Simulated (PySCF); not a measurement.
Screening by computed properties: pick the candidate that meets the target.

Species are written as SMILES; each is one conformer at its optimised geometry, gas phase, non-relativistic unless stated. Electronic properties by PySCF.

The conformers computed, where there is a choice (atom-mapped SMILES and torsion angles):
- `[CH3:1][O:2][C:3](=[O:4])[C:5]1=[CH:6][CH2:7][C:8]([Cl:9])=[CH:10][O:11]1`: C1–O2–C3–O4 0°, O2–C3–C5–C6 180°
- `[CH2:1]=[CH:2][CH2:3][P:4]([CH3:5])[CH2:6][P:7]([CH3:8])[CH3:9]`: C1–C2–C3–P4 111°, C2–C3–P4–C5 -173°, C3–P4–C6–P7 -175°, P4–C6–P7–C8 -174°
- `[CH2:1]=[CH:2][C@@:3]1([C:4](=[O:5])[F:6])[CH2:7][CH2:8][C@H:9]1[CH3:10]`: C1–C2–C3–C4 -95°, C2–C3–C4–O5 -100°
- `[CH2:1]=[CH:2][C@@H:3]1[C@@H:4]([C:5](=[O:6])[F:7])[CH2:8][C@@H:9]1[CH3:10]`: C1–C2–C3–C4 -133°, C3–C4–C5–O6 87°
- `[CH2:1]=[C:2]=[CH:3][C@@H:4]([CH2:5][CH3:6])[CH2:7][F:8]`: C2–C3–C4–C5 123°, C3–C4–C5–C6 -63°, C3–C4–C7–F8 -63°

(1) Wanted: HOMO–LUMO gap between 6 eV and 7.5 eV (PBE0/pcSseg-1) and smallest rotational constant above 1 GHz (GFN2-xTB), at GFN2-xTB geometries. Which candidate meets both?
A. `C=C=C[C@@H](CC)CF`
B. `C=CCP(C)CP(C)C`
C. `COC(=O)C1=CCC(Cl)=CO1`
D. `C=C[C@@]1(C(=O)F)CC[C@H]1C`
E. `[C@@H]1(C[C@@H]([C@H]1C=C)C(F)=O)C`

Results:

(1) D. Computed values:
| species | HOMO–LUMO gap | smallest rotational constant |
| --- | --- | --- |
| COC(=O)C1=CCC(Cl)=CO1 | 5.21 eV | 0.384 GHz |
| C=CCP(C)CP(C)C | 6.75 eV | 0.565 GHz |
| C=C[C@@]1(C(=O)F)CC[C@H]1C | 6.99 eV | 1.022 GHz |
| [C@@H]1(C[C@@H]([C@H]1C=C)C(F)=O)C | 7.19 eV | 0.734 GHz |
| C=C=C[C@@H](CC)CF | 7.81 eV | 0.966 GHz |

Timing: 5 timed runs behind this (PBE0/pcSseg-1 NMR shielding; inputs of 18 to 25 atoms) took 54 s to 2.9 min of wall time each (median 91 s), on one thread of various AMD EPYC, Arm Neoverse and Intel Xeon processors (where recorded). Some hosts were shared with other jobs.
